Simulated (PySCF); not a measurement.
Isomers of C7H13N2P.

All values: PBE0/pcSseg-1 (PySCF) at GFN2-xTB geometries, gas phase, one conformer each.

(1) Rank by the lowest Hirshfeld charge on any atom, highest value first.
A. `Cc1n[nH]c(C(C)(C)C)p1`
B. `[CH3:1][CH2:2][CH2:3][CH2:4][n:5]1[cH:6][p:7][c:8]([CH3:9])[n:10]1` with C1–C2–C3–C4 179°, C2–C3–C4–N5 65°, C3–C4–N5–C6 -99°
C. `[CH3:1][CH2:2][n:3]1[cH:4][p:5][c:6]([N:7]([CH3:8])[CH3:9])[cH:10]1` with C1–C2–N3–C4 89°
D. `[CH3:1][C:2]#[C:3][P@@:4](=[NH:5])([NH:6][CH3:7])[CH:8]1[CH2:9][CH2:10]1` with C3–P4–N6–C7 -96°, C3–P4–C8–C9 -31°

(2) Rank by the highest Hirshfeld charge on any atom, highest value first.
A. `[CH3:1][C:2]#[C:3][P@@:4](=[NH:5])([NH:6][CH3:7])[CH:8]1[CH2:9][CH2:10]1` with C3–P4–N6–C7 -96°, C3–P4–C8–C9 -31°
B. `Cc1nn(C(C)(C)C)cp1`
C. `CC1=NNC(C(C)(C)C)=P1`
D. `[CH3:1][c:2]1[p:3][cH:4][n:5][n:6]1[CH2:7][CH:8]([CH3:9])[CH3:10]` with N5–N6–C7–C8 -94°, N6–C7–C8–C9 62°

(3) Rank by the highest IAO charge on any atom, highest value first.
A. `[CH3:1][C:2]([CH3:3])([CH3:4])[CH2:5][n:6]1[cH:7][p:8][cH:9][n:10]1` with C2–C5–N6–C7 93°
B. `[CH3:1][C:2]#[C:3][P@@:4](=[NH:5])([NH:6][CH3:7])[CH:8]1[CH2:9][CH2:10]1` with C3–P4–N6–C7 -96°, C3–P4–C8–C9 -31°
C. `CC1=NNC(C(C)(C)C)=P1`
D. `Cc1nn(C(C)(C)C)cp1`
E. `[CH3:1][CH2:2][n:3]1[cH:4][p:5][c:6]([N:7]([CH3:8])[CH3:9])[cH:10]1` with C1–C2–N3–C4 89°

Results:

(1) C (-0.118 e), B (-0.129 e), A (-0.149 e), D (-0.399 e).

(2) A (+0.427 e), C (+0.149 e), B (+0.079 e), D (+0.053 e).

(3) B (+1.514 e), C (+0.294 e), A (+0.229 e), D (+0.199 e), E (+0.174 e).

All values together:

| SMILES | μ (D) | HOMO (eV) | LUMO (eV) | lowest IAO charge (e) | highest IAO charge (e) | lowest Hirshfeld charge (e) | highest Hirshfeld charge (e) |
| --- | --- | --- | --- | --- | --- | --- | --- |
| CCCCn1cpc(C)n1 | 2.52 | -6.58 | -0.38 | -0.430 (C) | +0.194 (P) | -0.129 (N) | +0.055 (H) |
| Cc1nn(C(C)(C)C)cp1 | 2.71 | -6.57 | -0.34 | -0.429 (C) | +0.199 (P) | -0.126 (C) | +0.079 (C) |
| CCn1cpc(N(C)C)c1 | 3.34 | -5.22 | 0.09 | -0.425 (C) | +0.174 (P) | -0.118 (C) | +0.053 (H) |
| Cc1pcnn1CC(C)C | 3.26 | -6.61 | -0.28 | -0.427 (C) | +0.197 (P) | -0.123 (N/C) | +0.053 (N/H) |
| CC#C[P@@](=N)(NC)C1CC1 | 4.05 | -6.18 | 0.23 | -0.990 (N) | +1.514 (P) | -0.399 (N) | +0.427 (P) |
| Cc1n[nH]c(C(C)(C)C)p1 | 2.55 | -6.58 | -0.30 | -0.430 (C) | +0.294 (H) | -0.149 (N) | +0.149 (H) |
| CC(C)(C)Cn1cpcn1 | 2.88 | -6.84 | -0.46 | -0.421 (C) | +0.229 (P) | -0.125 (C) | +0.060 (N) |

Conformers: `[CH3:1][CH2:2][CH2:3][CH2:4][n:5]1[cH:6][p:7][c:8]([CH3:9])[n:10]1` with C1–C2–C3–C4 179°, C2–C3–C4–N5 65°, C3–C4–N5–C6 -99°; `[CH3:1][CH2:2][n:3]1[cH:4][p:5][c:6]([N:7]([CH3:8])[CH3:9])[cH:10]1` with C1–C2–N3–C4 89°; `[CH3:1][c:2]1[p:3][cH:4][n:5][n:6]1[CH2:7][CH:8]([CH3:9])[CH3:10]` with N5–N6–C7–C8 -94°, N6–C7–C8–C9 62°; `[CH3:1][C:2]#[C:3][P@@:4](=[NH:5])([NH:6][CH3:7])[CH:8]1[CH2:9][CH2:10]1` with C3–P4–N6–C7 -96°, C3–P4–C8–C9 -31°; `[CH3:1][C:2]([CH3:3])([CH3:4])[CH2:5][n:6]1[cH:7][p:8][cH:9][n:10]1` with C2–C5–N6–C7 93°.

Timing: 7 timed runs behind this (PBE0/pcSseg-1 NMR shielding; inputs of 23 atoms) took 46 s to 1.7 min of wall time each (median 73 s), on one thread of various Arm Neoverse processors (where recorded). Some hosts were shared with other jobs, which can slow a run.
